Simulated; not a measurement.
Relaxation of ethylmethylamine (intended: SMILES CCNC; bond N3-H10 stretched by 0.9 A). Method: B3LYP (VWN5)-D3(BJ)/def2-TZVP, restricted.

Input:
```yaml
crystal:
  periodic: [false, false, false]
  atoms:
    - { symbol: C, position_ang: [-1.8461, -0.0394, 0.1761] }
    - { symbol: C, position_ang: [-0.446, -0.4657, -0.2414] }
    - { symbol: N, position_ang: [0.5076, 0.5967, 0.023] }
    - { symbol: C, position_ang: [1.8646, 0.2393, -0.3276] }
    - { symbol: H, position_ang: [-2.1238, 0.874, -0.3431] }
    - { symbol: H, position_ang: [-2.5646, -0.8178, -0.065] }
    - { symbol: H, position_ang: [-1.8842, 0.1485, 1.2476] }
    - { symbol: H, position_ang: [-0.1741, -1.4075, 0.2719] }
    - { symbol: H, position_ang: [-0.4241, -0.6598, -1.3192] }
    - { symbol: H, position_ang: [0.4252, 1.068, 1.8797] }
    - { symbol: H, position_ang: [2.5264, 1.068, -0.0816] }
    - { symbol: H, position_ang: [1.9119, 0.0644, -1.403] }
    - { symbol: H, position_ang: [2.2276, -0.6685, 0.1829] }
basis:
  gaussian: { orbitals: def2-TZVP }
hamiltonian:
  xc: b3lyp5
  dispersion: d3bj
magnetization:
  spin_polarized: false
relax:
  f_tol: 0.004
  max_steps: 150
  escape_saddle: false
```

Output:

```
[...]
the calculation of the forces begins
reference -4743.66010557 eV, -174.3262935112 hartree; 17, 17 occupied and 161, 161 virtual orbitals, 1091 factors
relax step   2: F+E_penalty+E_count = -4744.04043269 eV  Δ(F+E_penalty+E_count) = -9.570e-1 eV  max|allowed force component| = 4.156e0 eV/Å  Δτ_max = 0.1950 Å  (32 SCF iters, accepted)
these checks for a lower state are left out or cut short: starts, cluster_reference, orbital_swaps, neighbouring_geometries, increment
integrals: 0.08 GiB planned
1091 factors; their error is unknown
mean field: 0.78 GiB planned
mean field evaluation 32: about -4744.1756 eV, gradient 1.6e-5 eV
mean field -4744.17564105 eV, -174.3452390907 hartree, gradient 1.6e-5 eV, S^2 0.000000; 0 other end points of the search recorded, 0 dependent functions left out
the calculation of the forces begins
reference -4744.17592254 eV, -174.3452494353 hartree; 17, 17 occupied and 161, 161 virtual orbitals, 1091 factors
relax step   3: F+E_penalty+E_count = -4744.56086614 eV  Δ(F+E_penalty+E_count) = -5.204e-1 eV  max|allowed force component| = 5.265e0 eV/Å  Δτ_max = 0.2000 Å  (31 SCF iters, accepted)
these checks for a lower state are left out or cut short: starts, cluster_reference, orbital_swaps, neighbouring_geometries, increment
integrals: 0.08 GiB planned
1091 factors; their error is unknown
mean field: 0.78 GiB planned
mean field -4745.73416842 eV, -174.4025139153 hartree, gradient 1.6e-5 eV, S^2 0.000000; 0 other end points of the search recorded, 0 dependent functions left out
the calculation of the forces begins
reference -4745.73445206 eV, -174.4025243389 hartree; 17, 17 occupied and 161, 161 virtual orbitals, 1091 factors
relax step   4: F+E_penalty+E_count = -4746.09095067 eV  Δ(F+E_penalty+E_count) = -1.530e0 eV  max|allowed force component| = 4.490e0 eV/Å  Δτ_max = 0.1917 Å  (30 SCF iters, accepted)
these checks for a lower state are left out or cut short: starts, cluster_reference, orbital_swaps, neighbouring_geometries, increment
integrals: 0.08 GiB planned
1091 factors; their error is unknown
mean field: 0.78 GiB planned
mean field -4746.12423869 eV, -174.4168487332 hartree, gradient 1.2e-5 eV, S^2 0.000000; 0 other end points of the search recorded, 0 dependent functions left out
the calculation of the forces begins
reference -4746.12451756 eV, -174.4168589817 hartree; 17, 17 occupied and 161, 161 virtual orbitals, 1091 factors
relax step   5: F+E_penalty+E_count = -4746.48202258 eV  Δ(F+E_penalty+E_count) = -3.911e-1 eV  max|allowed force component| = 6.630e0 eV/Å  Δτ_max = 0.1924 Å  (35 SCF iters, accepted)
these checks for a lower state are left out or cut short: starts, cluster_reference, orbital_swaps, neighbouring_geometries, increment
integrals: 0.08 GiB planned
1091 factors; their error is unknown
mean field: 0.78 GiB planned
mean field -4746.22305575 eV, -174.4204801931 hartree, gradient 1.6e-5 eV, S^2 0.000000; 0 other end points of the search recorded, 0 dependent functions left out
the calculation of the forces begins
reference -4746.22333776 eV, -174.4204905568 hartree; 17, 17 occupied and 161, 161 virtual orbitals, 1091 factors
relax step   6: F+E_penalty+E_count = -4746.57586306 eV  Δ(F+E_penalty+E_count) = -9.384e-2 eV  max|allowed force component| = 3.169e0 eV/Å  Δτ_max = 0.1357 Å  (29 SCF iters, accepted)
these checks for a lower state are left out or cut short: starts, cluster_reference, orbital_swaps, neighbouring_geometries, increment
integrals: 0.08 GiB planned
1091 factors; their error is unknown
mean field: 0.78 GiB planned
mean field -4746.43587825 eV, -174.4283012758 hartree, gradient 1.2e-5 eV, S^2 0.000000; 0 other end points of the search recorded, 0 dependent functions left out
the calculation of the forces begins
reference -4746.43615884 eV, -174.4283115874 hartree; 17, 17 occupied and 161, 161 virtual orbitals, 1091 factors
relax step   7: F+E_penalty+E_count = -4746.79077237 eV  Δ(F+E_penalty+E_count) = -2.149e-1 eV  max|allowed force component| = 6.906e-1 eV/Å  Δτ_max = 0.0954 Å  (30 SCF iters, accepted)
these checks for a lower state are left out or cut short: starts, cluster_reference, orbital_swaps, neighbouring_geometries, increment
integrals: 0.08 GiB planned
1091 factors; their error is unknown
mean field: 0.78 GiB planned
mean field evaluation 64: about -4746.4709 eV, gradient 1.2e-2 eV
mean field -4746.44442860 eV, -174.4286154956 hartree, gradient 1.2e-5 eV, S^2 0.000000; 0 other end points of the search recorded, 0 dependent functions left out
the calculation of the forces begins
reference -4746.44470856 eV, -174.4286257839 hartree; 17, 17 occupied and 161, 161 virtual orbitals, 1091 factors
relax step   8: F+E_penalty+E_count = -4746.79948718 eV  Δ(F+E_penalty+E_count) = -8.715e-3 eV  max|allowed force component| = 9.185e-2 eV/Å  Δτ_max = 0.0509 Å  (30 SCF iters, accepted)
these checks for a lower state are left out or cut short: starts, cluster_reference, orbital_swaps, neighbouring_geometries, increment
integrals: 0.08 GiB planned
1091 factors; their error is unknown
mean field: 0.78 GiB planned
mean field -4746.44592973 eV, -174.4286706608 hartree, gradient 1.2e-5 eV, S^2 0.000000; 0 other end points of the search recorded, 0 dependent functions left out
the calculation of the forces begins
reference -4746.44620969 eV, -174.4286809493 hartree; 17, 17 occupied and 161, 161 virtual orbitals, 1091 factors
relax step   9: F+E_penalty+E_count = -4746.80073849 eV  Δ(F+E_penalty+E_count) = -1.251e-3 eV  max|allowed force component| = 2.843e-2 eV/Å  Δτ_max = 0.0200 Å  (31 SCF iters, accepted)
these checks for a lower state are left out or cut short: starts, cluster_reference, orbital_swaps, neighbouring_geometries, increment
integrals: 0.08 GiB planned
1091 factors; their error is unknown
mean field: 0.78 GiB planned
mean field -4746.44606383 eV, -174.4286755890 hartree, gradient 1.2e-5 eV, S^2 0.000000; 0 other end points of the search recorded, 0 dependent functions left out
the calculation of the forces begins
reference -4746.44634374 eV, -174.4286858756 hartree; 17, 17 occupied and 161, 161 virtual orbitals, 1091 factors
relax step  10: F+E_penalty+E_count = -4746.80085567 eV  Δ(F+E_penalty+E_count) = -1.172e-4 eV  max|allowed force component| = 1.284e-2 eV/Å  Δτ_max = 0.0159 Å  (30 SCF iters, accepted)
these checks for a lower state are left out or cut short: starts, cluster_reference, orbital_swaps, neighbouring_geometries, increment
integrals: 0.08 GiB planned
1091 factors; their error is unknown
mean field: 0.78 GiB planned
mean field -4746.44608928 eV, -174.4286765244 hartree, gradient 1.2e-5 eV, S^2 0.000000; 0 other end points of the search recorded, 0 dependent functions left out
the calculation of the forces begins
reference -4746.44636921 eV, -174.4286868117 hartree; 17, 17 occupied and 161, 161 virtual orbitals, 1091 factors
relax step  11: F+E_penalty+E_count = -4746.80088741 eV  Δ(F+E_penalty+E_count) = -3.174e-5 eV  max|allowed force component| = 3.373e-3 eV/Å  Δτ_max = 0.0040 Å  (30 SCF iters, accepted)
integrals: 0.08 GiB planned
1091 factors; their error is unknown
mean field: 0.78 GiB planned
mean field evaluation 96: about -4746.4461 eV, gradient 1.2e-5 eV
mean field -4746.44608928 eV, -174.4286765244 hartree, gradient 1.2e-5 eV, S^2 0.000000; 1 other end points of the search recorded, 0 dependent functions left out
the calculation of the forces begins
reference -4746.44636921 eV, -174.4286868117 hartree; 17, 17 occupied and 161, 161 virtual orbitals, 1091 factors
Total energy: -4746.80116734 eV, -174.4417254024 hartree
Atom 0 at    -1.858037    -0.035696     0.230265 Å, force     0.001276     0.000247     0.000045 eV/Å
Atom 1 at    -0.453621    -0.435238    -0.194123 Å, force     0.001652     0.001326    -0.000620 eV/Å
Atom 2 at     0.507671     0.616653     0.105884 Å, force    -0.003373    -0.001687    -0.003016 eV/Å
Atom 3 at     1.876068     0.263748    -0.235284 Å, force    -0.000422     0.001269     0.002607 eV/Å
Atom 4 at    -2.159853     0.888881    -0.264346 Å, force    -0.000093     0.001224     0.000737 eV/Å
Atom 5 at    -2.577422    -0.817199    -0.021209 Å, force     0.000117    -0.000329    -0.000225 eV/Å
Atom 6 at    -1.909553     0.126525     1.310697 Å, force     0.000439    -0.000413     0.000130 eV/Å
Atom 7 at    -0.181278    -1.395965     0.278489 Å, force    -0.000336    -0.000699    -0.000186 eV/Å
Atom 8 at    -0.429225    -0.608251    -1.275002 Å, force     0.000135    -0.000425     0.000263 eV/Å
Atom 9 at     0.448346     0.857482     1.088937 Å, force     0.000533     0.000561     0.001506 eV/Å
Atom 10 at     2.551000     1.064163     0.071411 Å, force    -0.000072     0.000201    -0.000719 eV/Å
Atom 11 at     1.963389     0.152333    -1.318975 Å, force     0.000309    -0.000581    -0.001063 eV/Å
Atom 12 at     2.222915    -0.677235     0.223555 Å, force    -0.000166    -0.000693     0.000542 eV/Å
Dipole moment:     0.036997    -0.128171     0.130865 e Å
```

Vibrations at the relaxed geometry, end of the output:

```
Atom 5 at    -2.577422    -0.817199    -0.021209 Å, force     0.000111    -0.000353    -0.000220 eV/Å
Atom 6 at    -1.909553     0.126525     1.310697 Å, force     0.000388    -0.000363     0.000133 eV/Å
Atom 7 at    -0.181278    -1.395965     0.278489 Å, force    -0.000355    -0.000713    -0.000080 eV/Å
Atom 8 at    -0.429225    -0.608251    -1.275002 Å, force    -0.000115    -0.000414     0.000313 eV/Å
Atom 9 at     0.448346     0.857482     1.088937 Å, force     0.000303     0.000477     0.001429 eV/Å
Atom 10 at     2.551000     1.064163     0.071411 Å, force    -0.000075     0.000213    -0.000750 eV/Å
Atom 11 at     1.963389     0.152333    -1.318975 Å, force     0.000420    -0.000539    -0.000991 eV/Å
Atom 12 at     2.222915    -0.677235     0.223555 Å, force    -0.000277    -0.000692     0.000411 eV/Å
Dipole moment:     0.037003    -0.128173     0.130862 e Å
Vibrations: 121.29 223.48 268.06 276.40 453.37 758.23 821.35 891.79 1026.03 1057.38 1111.84 1144.62 1187.37 1242.01 1303.96 1386.13 1414.21 1457.53 1479.26 1487.18 1497.02 1498.27 1516.85 1523.33 2902.76 2928.09 3021.45 3028.01 3046.47 3084.79 3093.17 3103.46 3495.32 cm⁻¹, zero-point energy 3.276313 eV
```

Outcome: the intended bonds are there; minimum. Bonds are judged by distance (1.2 times the sum of covalent radii, 1.32 for bridging hydrogen, 1.5 where pieces are held stiffly; atoms across a flat four-ring of two O, N, S or halogen bridges, and doubly bridged s-block atoms, are not joined).
